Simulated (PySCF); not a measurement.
Predicted microwave data (PBE0/pcSseg-1 in PySCF (dipole) on a GFN2-xTB geometry, gas phase) for one isomer of C4H11NSSi2:

| Property | Result |
| --- | --- |
| Rotational constants | A = 1796, B = 685.6, C = 587.6 MHz |
| Dipole components | \|μa\| = 0.56 D, \|μb\| = 0.76 D, \|μc\| = 1.51 D |
| Inertial defect | -158.44 u·Å² |
| κ | -0.84 |

Question: Which structure is it? (One computed conformer of each.)
A. `[CH3:1][S:2][C:3]1=[CH:4][Si@@H:5]([NH2:6])[Si@@H:7]1[CH3:8]` with C1–S2–C3–C4 179°, C4–Si5–N6–H -87° and 50°
B. `[N:1]#[C:2][SiH2:3][SiH2:4][CH2:5][CH2:6][CH2:7][SH:8]` with C2–Si3–Si4–C5 -57°, Si3–Si4–C5–C6 178°, Si4–C5–C6–C7 177°, C5–C6–C7–S8 -63°, C6–C7–S8–H -63°
C. `[CH:1]#[C:2][Si@@H:3]([CH2:4][CH3:5])[S:6][SiH2:7][NH2:8]` with C2–Si3–C4–C5 -60°, C2–Si3–S6–Si7 59°, Si3–S6–Si7–N8 62°, S6–Si7–N8–H -177° and 44°

Answer: C. It is C#C[Si@@H](CC)S[SiH2]N, an asymmetric top, point group C1. The candidates at the same level (rigid rotor, commonest isotopes):

```csv
SMILES,A (MHz),B (MHz),C (MHz),μa (D),μb (D),μc (D),Δ (u·Å²),point group,rotor
C#C[Si@@H](CC)S[SiH2]N,1796,685.6,587.6,0.56,0.76,1.51,-158.44,C1,asymmetric top
N#C[SiH2][SiH2]CCCS,1941,416.2,388.4,1.81,4.03,0.24,-173.55,C1,near-prolate asymmetric top
CSC1=C[Si@@H](N)[Si@@H]1C,1857,778.0,608.7,0.16,0.77,0.85,-91.44,C1,asymmetric top
```

`N#C[SiH2][SiH2]CCCS` has B 39 % too low; `CSC1=C[Si@@H](N)[Si@@H]1C` has B 13 % too high. No structure here is proved a minimum.

Time and hardware: 3 timed runs behind this (PBE0/pcSseg-1 NMR shielding; inputs of 19 atoms) took 60 s to 2.7 min of wall time each, on one thread of Arm Neoverse N1 or Intel Xeon at 2.5 GHz. The hosts were shared with other jobs.
